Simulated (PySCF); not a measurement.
These 5 structures share the formula C6H12Se. Level of theory: PySCF 2.14.0, PBE0-D3(BJ)/def2-SVP geometry optimisation, gas phase. Energies are electronic, without zero-point or thermal terms, for one conformer each. No frequencies were run at this level. Point groups hold within 0.08 Å.

**Question.** Rank from lowest to highest electronic energy at this level (kcal/mol).
A. `[CH3:1][CH2:2][CH2:3][C@@H:4]1[CH2:5][C@@H:6]1[SeH:7]` with C1–C2–C3–C4 180°, C2–C3–C4–C5 158°, C5–C6–Se7–H -149°
B. `[CH3:1][CH2:2][CH2:3][C@@H:4]1[CH2:5][CH2:6][Se:7]1` with C1–C2–C3–C4 180°, C2–C3–C4–C5 171°, C3–C4–C5–C6 -98°, C4–C5–C6–Se7 -19°, C5–C6–Se7–C4 15°, C3–C4–Se7–C6 103°
C. `[CH2:1]=[CH:2][CH2:3][CH2:4][Se:5][CH2:6][CH3:7]` with C1–C2–C3–C4 -117°, C2–C3–C4–Se5 179°, C3–C4–Se5–C6 64°, C4–Se5–C6–C7 63°
D. `[CH3:1][CH2:2][CH2:3][C:4](=[Se:5])[CH2:6][CH3:7]` with C1–C2–C3–C4 62°, C2–C3–C4–Se5 66°, C3–C4–C6–C7 177°
E. `[CH3:1][CH:2]([CH3:3])[C@@H:4]1[CH2:5][CH2:6][Se:7]1` with C1–C2–C4–C5 169°, C2–C4–C5–C6 -141°, C4–C5–C6–Se7 20°, C5–C6–Se7–C4 -16°, C2–C4–Se7–C6 138°

**Answer.** E (0.0), B (1.4), D (2.9), A (9.3), C (12.7).

As drawn, the lowest has a four-membered ring, which the highest lacks; the highest has a C=C bond outside aromatic rings, which the lowest lacks. Neighbours under 2.5 kcal/mol apart (CC(C)[C@@H]1CC[Se]1 and CCC[C@@H]1CC[Se]1; CCC[C@@H]1CC[Se]1 and CCCC(=[Se])CC) can change places with a better method, another conformer or zero-point energy.

| SMILES | E (Eh) | E rel (kcal/mol) | dipole (D) | point group | A, B, C (MHz) |
| --- | --- | --- | --- | --- | --- |
| CC(C)[C@@H]1CC[Se]1 | -2636.38713 | 0.0 | 1.77 | C1 | 3016, 1228, 915.8 |
| CCC[C@@H]1CC[Se]1 | -2636.38494 | 1.4 | 1.70 | C1 | 3143, 1005, 837.2 |
| CCCC(=[Se])CC | -2636.38254 | 2.9 | 2.57 | C1 | 1958, 1258, 906.5 |
| CCC[C@@H]1C[C@@H]1[SeH] | -2636.37226 | 9.3 | 1.35 | C1 | 2441, 971.3, 750.6 |
| C=CCC[Se]CC | -2636.36693 | 12.7 | 1.47 | C1 | 3025, 811.6, 688.7 |

**Question.** As an exercise, what shares would exp(−E/RT) give at 500 K from these electronic energies alone (no entropy, no degeneracies)?

**Answer.** RT = 0.994 kcal/mol: CC(C)[C@@H]1CC[Se]1 76.6 %, CCC[C@@H]1CC[Se]1 19.2 %, CCCC(=[Se])CC 4.2 %, CCC[C@@H]1C[C@@H]1[SeH] under 0.1 %, C=CCC[Se]CC under 0.1 %.

Cost: 5 timed runs behind this (PBE0-D3(BJ)/def2-SVP geometry optimisation; inputs of 19 atoms) needed 42 s to 4.3 min of wall time each (median 86 s), on one thread of Intel Xeon 6975P-C (where recorded). Some hosts were shared with other jobs.
